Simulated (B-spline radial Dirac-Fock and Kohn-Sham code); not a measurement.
The Mo-like isoelectronic sequence (42 electrons), Z = 84 to 93

The computed values come from an atomic code on a B-spline grid: Dirac-Fock (average of configuration) total-energy differences with a finite nucleus, the Breit interaction including its frequency dependence, and self-energy and vacuum-polarisation corrections. Binding energies in eV, tabulated ground configurations ([Kr] 4d6 throughout). Correlation and solid-state effects are left out.

```tsv
ion	2p1/2	3p1/2	3p3/2	outermost level	NIST ionisation energy
Po⁴²⁺	18195.2	5763.1	5199.1	2129.1 (4d)	2115 ± 4
At⁴³⁺	18805.2	5982.5	5383.4	2217.9 (4d)	2203 ± 4
Rn⁴⁴⁺	19429.5	6207.1	5571.0	2308.5 (4d)	2293 ± 4
Fr⁴⁵⁺	?	?	?	?	?
Ra⁴⁶⁺	20722.6	6672.2	5956.3	2495.1 (4d)	2477 ± 4
Ac⁴⁷⁺	21392.2	6913.0	6154.0	2591.0 (4d)	2572 ± 4
Th⁴⁸⁺	22077.5	7159.4	6355.1	2688.8 (4d)	2669 ± 4
Pa⁴⁹⁺	22779.2	7411.5	6559.5	2788.3 (4d)	2766 ± 4
U⁵⁰⁺	23497.4	7669.4	6767.4	2889.6 (4d)	2867 ± 4
Np⁵¹⁺	24233.0	7933.3	6978.6	2992.7 (4d)	2969 ± 4
```

**Question.** Fill in the row of Fr⁴⁵⁺.

**Answer.** 2p1/2 20068.5, 3p1/2 6437.0, 3p3/2 5762.0, outermost 2400.9 (4d), NIST 2384 ± 4 eV.

NIST's values are for the lowest levels; a dash marks a value that is missing or belongs to another shell. Their kind here: theoretical. Where a p, d or f shell is open in either ion the computed value averages over both j values and all terms, while the table refers to the lowest levels; that difference holds spin-orbit splitting (largest in heavy or highly charged ions), term energies where several electrons share open shells, and correlation, and it can reach 10 % or more.
